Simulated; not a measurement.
Re4+, configuration [Xe] 4f14 5d2 6d1 (not the ground configuration). All-electron calculation, Dirac Kohn-Sham, RPBE, spin-unpolarised, spherical densities, finite nucleus; open shells are shared between the two j in proportion to 2j + 1; Fermi nuclear charge, rms radius 5.3698 fm. Program: a radial shooting solver on a logarithmic mesh with Libxc functionals.

Spin-orbit splittings of the eigenvalues, e(l+1/2) - e(l-1/2), with zeta = 2 splitting/(2l+1) and mean radii in bohr:

shell  occ.  splitting (eV)  zeta (eV)  <r> j=l-1/2  <r> j=l+1/2
2p        6            1440      959.7      0.06247      0.07054
3p        6           312.6      208.4       0.1870       0.2019
3d       10           67.87      27.15       0.1765       0.1811
4p        6           72.90      48.60       0.4450       0.4784
4d       10           13.47      5.390       0.4933       0.5047
4f       14           2.523     0.7209       0.5728       0.5812
5p        6           11.60      7.731        1.112        1.199
5d        2           1.352     0.5410        1.523        1.558
6d        1          0.2775     0.1110        3.648        3.693

Run time: the run behind this took 0.25 s of wall time on one thread (processor not recorded).
